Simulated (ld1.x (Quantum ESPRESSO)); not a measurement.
Building the ultrasoft potential for antimony (PBE, scalar-relativistic).

Sb, ultrasoft, made with ld1.x (Quantum ESPRESSO) 7.5 (PBE, scalar-relativistic). Core [Kr] 4d10, reference 5s1 5p4. Waves: 5s (bound): rcut 1.50, rcutus 2.10 bohr; 5s channel at 0.05 Ry: rcut 1.50, rcutus 2.10 bohr; 5p (bound): rcut 1.75, rcutus 1.85 bohr; 5p channel at 0.2 Ry: rcut 1.75, rcutus 1.85 bohr; 5d channel at 0.4 Ry: rcut 1.35, rcutus 1.65 bohr; 5d channel at 1.5 Ry: rcut 1.35, rcutus 1.65 bohr. Local part: all-electron potential smoothed inside 1.40 bohr (lloc = -1). Core correction: none. Augmentation charge: PSQ, radius 1.20 bohr.

All-electron outer shells of the reference configuration (PBE, scalar-relativistic, ld1.x):

```csv
shell,level (eV),outermost node (bohr),outermost maximum (bohr)
4p,-103.25,0.39,0.76
4d,-34.91,0.38,0.84
5s,-13.62,0.95,1.88
5p,-5.41,1.04,2.32
```

Question: Does the generator finish with these settings?

Answer: No. ld1.x (Quantum ESPRESSO) 7.5 stopped with "chargeps: negative rho": the spherical valence density built from the smooth waves and the augmentation charge turned negative at some radius.

The calculation behind this lasted 0.14 s of wall time on one thread (processor not recorded).
